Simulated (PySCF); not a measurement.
Species: C4H13AsB (charge +1).
Cartesian coordinates in Å at the GFN2-xTB level; atoms count from 1:
```xyz
19
C4H13AsB angstrom
B      2.503    0.800   -0.346
C      1.265    0.142   -1.069
As    -0.346   -0.122    0.002
C     -0.978    1.543    0.760
C     -1.741   -0.870   -1.118
C      0.002   -1.353    1.453
H      2.362    1.372    0.665
H      3.550    0.721   -0.848
H      1.507   -0.814   -1.546
H      0.984    0.816   -1.891
H     -1.902    1.362    1.314
H     -0.226    1.947    1.441
H     -1.171    2.269   -0.032
H     -1.963   -0.193   -1.945
H     -1.419   -1.833   -1.520
H     -2.645   -1.016   -0.523
H     -0.908   -1.503    2.039
H      0.335   -2.314    1.056
H      0.782   -0.944    2.099
```

Vertical excitations from PySCF (density fitting, frozen core in the response, grid level 2 and gas phase unless stated; continuum runs use non-equilibrium linear response for the excitations) on a GFN2-xTB geometry. Reference run:

```json
{"settings": "PBE0/def2-SVPD, full TDDFT, 6 singlets", "S1, eV (f)": "5.80 (0.003)", "S2, eV (f)": "6.43 (0.003)", "S3, eV (f)": "7.86 (0.007)", "S4, eV (f)": "7.90 (0.003)", "S5, eV (f)": "8.25 (0.009)", "S6, eV (f)": "8.67 (0.039)", "T1, eV (Tamm–Dancoff)": "5.05", "mean α (au)": "85.2"}
```

**Question.** What do these settings give: OLYP/def2-SVP, full TDDFT, 6 singlets?

**Answer.** 
```json
{"settings": "OLYP/def2-SVP, full TDDFT, 6 singlets", "S1, eV (f)": "5.60 (0.005)", "S2, eV (f)": "6.15 (0.002)", "S3, eV (f)": "6.79 (0.002)", "S4, eV (f)": "6.93 (0.001)", "S5, eV (f)": "7.41 (0.005)", "S6, eV (f)": "7.88 (0.037)", "T1, eV (Tamm–Dancoff)": "5.01", "mean α (au)": "79.7"}
```

S1 moves by -0.20 eV; functional and basis change together, so the shift can't be laid on one. States are counted by energy in each run and needn't keep their character from row to row.

**Question.** Which orbital pairs make up S1 in each run, and how does it sit against the orbital gap?

**Answer.** 
```tsv
settings	S1 configurations (weight)	S1 (eV)	orbital gap (eV)	S1 − gap (eV)
PBE0/def2-SVPD, full TDDFT, 6 singlets	H→L 0.96	5.80	7.69	-1.89
OLYP/def2-SVP, full TDDFT, 6 singlets	H→L 1.00	5.60	5.47	+0.13
```

 Relativistic effects, spin–orbit coupling among them, are left out although an element past zinc is present.

One conformer stands for the species.

Wall times with 19 atoms in the input: TDDFT OLYP/def2-SVP, 30 s; TDDFT PBE0/def2-SVPD, 43 s. They ran on one thread of Intel Xeon Platinum 8488C. The times give a sense of scale, and aren't a controlled comparison. The hosts were shared with other jobs.
